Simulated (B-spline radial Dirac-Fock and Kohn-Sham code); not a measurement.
**Energy-loss ionisation edge M4 (3d3/2) of I**

System: the I atom, configuration [Kr] 4d10 5s2 5p5. The computed values come from an atomic code on a B-spline grid: the first Born approximation with generalised oscillator strengths from a Dirac-Hartree-Slater potential (longitudinal and transverse terms; continuum final states only, so no white lines or fine structure). The edge is taken at 630.8 eV (tabulated value).

The run's input, task.json:

```json
{"items": [{
  "Z": 53,
  "q": 0,
  "cfg": [[1, 0, 2], [2, 0, 2], [2, 1, 6], [3, 0, 2], [3, 1, 6], [3, 2, 10], [4, 0, 2], [4, 1, 6], [4, 2, 10], [5, 0, 2], [5, 1, 5]],
  "A": 127,
  "rrms": 4.75,
  "do": "eels",
  "beams": [[60, 5], [60, 10], [60, 20], [60, 50], [80, 10], [80, 100], [100, 50], [100, 100], [120, 50], [120, 100], [200, 10], [200, 20], [300, 10], [300, 100]],
  "edges": {"M4": 630.8}
}]}
```

Command: `python xray2_run.py task.json out`

Generalised oscillator strength df/dE of the whole subshell in 10⁻³ per eV, against momentum transfer:

```
q (1/a₀)  40 eV above  100 eV above  150 eV above  200 eV above
  0.0400         14.4          9.32          7.96          6.97
  0.0695         14.4          9.32          7.96          6.97
   0.121         14.4          9.31          7.95          6.97
   0.210         14.4          9.30          7.95          6.96
   0.365         14.3          9.26          7.92          6.95
   0.634         14.1          9.15          7.85          6.90
    1.10         13.4          8.83          7.64          6.77
    1.91         11.6          7.91          7.02          6.36
    3.33         7.65          5.73          5.39          5.15
    5.78         2.76          2.40          2.46          2.55
    10.0        0.438         0.421         0.449         0.483
    17.5       0.0483        0.0485        0.0523        0.0565
    30.3      0.00185       0.00202       0.00220       0.00238
```

As q goes to zero the values tend to the optical oscillator strength. At 200 eV above the edge the largest value on this grid is at q = 0.0400 per a₀; a free electron at rest would take up the loss of 831 eV at q = 7.81 per a₀, where the Bethe ridge forms once the loss is well above the edge energy.
